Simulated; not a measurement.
Values are calculated unless marked as measured or tabulated.
Species: Cl2+. Configuration: [Ne] 3s2 3p3. Level of theory: scalar-relativistic Kohn-Sham, PBEsol, spin-polarised, spherical densities, point nucleus; open shells are filled with parallel spins first (a radial shooting solver on a logarithmic mesh with Libxc functionals).

Local quantities along the radius. ELF = 1/(1 + alpha^2) is the electron localisation function; alpha = (tau - tau_W)/tau_unif compares the Pauli kinetic energy density with that of the uniform gas (summed over spins). tau is taken from the large components.

```
   r/bohr * ELF (the largest magnitude, 1, reaches the edge; | marks zero)
 0.003369 |                                                      *
 0.004318 |                                                      *
 0.005533 |                                                      *
  0.00709 |                                                      *
 0.009086 |                                                      *
  0.01164 |                                                      *
  0.01492 |                                                      *
  0.01912 |                                                      *
   0.0245 |                                                      *
   0.0314 |                                                      *
  0.04024 |                                                      *
  0.05156 |                                                     *
  0.06607 |                                                    *
  0.08535 |                                             *
   0.1094 |                           *
   0.1402 |             *
   0.1796 |               *
   0.2302 |                              *
   0.2949 |                                           *
   0.3779 |                                              *
   0.4843 |                                           *
   0.6206 |                      *
   0.7953 |     *
    1.019 |                    *
    1.306 |                                              *
    1.687 |                                                *
    2.162 |                                           *
     2.77 |                          *
     3.55 |    *
    4.549 *
     5.83 *
```

On this mesh the ELF has minima near r = 0.16, 0.80 bohr, which separate the shells, and maxima near 0.38 (0.86), 1.5 (0.90).

The run behind this needed 0.13 s (wall time) on one thread of AMD EPYC 7R43. The host was shared, so the time is rough.
